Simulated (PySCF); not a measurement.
One formula, C7H10, several structures.

PySCF, CAM-B3LYP/def2-SVPD, density fitting, gas phase; each molecule at its own GFN2-xTB geometry, one conformer. Singlet excitations by full TDDFT with frozen cores and triplets by Tamm–Dancoff TDDFT. 

Torsions of the conformers computed, which needn't be the lowest (atom-mapped SMILES):
- `[CH2:1]=[CH:2][CH:3]([CH:4]=[CH2:5])[CH:6]=[CH2:7]`: C1–C2–C3–C4 117°, C2–C3–C4–C5 131°, C2–C3–C6–C7 123°
- `[CH2:1]=[CH:2]/[CH:3]=[CH:4]\[CH2:5][CH:6]=[CH2:7]`: C1–C2–C3–C4 -178°, C3–C4–C5–C6 -113°, C4–C5–C6–C7 -116°
- `[CH2:1]=[CH:2][C:3](=[CH2:4])[C:5](=[CH2:6])[CH3:7]`: C1–C2–C3–C4 -179°, C2–C3–C5–C6 81°
- `[CH2:1]=[CH:2]/[CH:3]=[CH:4]/[C:5](=[CH2:6])[CH3:7]`: C1–C2–C3–C4 -179°, C3–C4–C5–C6 180°

The conformers of `C1=C[C@H]2CC[C@@H]1C2` aren't listed.

Reference: `C1=C[C@H]2CC[C@@H]1C2`, with HOMO energy -8.18 eV, LUMO energy 1.45 eV, lowest singlet excitation 6.66 eV, lowest triplet excitation 4.18 eV and mean polarisability 72.9 au.

Changes against it:

```csv
molecule,Δ electronic energy (kcal/mol),Δ HOMO energy (eV),Δ LUMO energy (eV),Δ lowest singlet excitation (eV),Δ lowest triplet excitation (eV),Δ mean polarisability (au)
C=CC(=C)C(=C)C,+21.1,+0.26,-1.20,-1.07,-0.95,+13.3
C=C/C=C/C(=C)C,+14.2,+0.81,-1.73,-1.69,-1.54,+27.4
```

Rows whose labels were lost:

```
row  Δ electronic energy (kcal/mol)  Δ HOMO energy (eV)  Δ LUMO energy (eV)  Δ lowest singlet excitation (eV)  Δ lowest triplet excitation (eV)  Δ mean polarisability (au)
  P                           +23.1               +0.36               -1.24                             -1.01                             -0.98                       +20.3
  Q                           +29.5               -0.58               -0.63                             +0.16                             +0.22                       +12.2
```

**Question.** Which row belongs to which of `C=CC(C=C)C=C` and `C=C/C=C\CC=C`?

**Answer.** P = `C=C/C=C\CC=C` and Q = `C=CC(C=C)C=C`. P and Q are told apart most clearly by the lowest triplet excitation (-0.98 against +0.22 eV).

Timing: 5 timed runs behind this (TDDFT CAM-B3LYP/def2-SVPD; inputs of 17 atoms) took 38 to 70 s of wall time each (median 43 s), on one thread (processor not recorded).
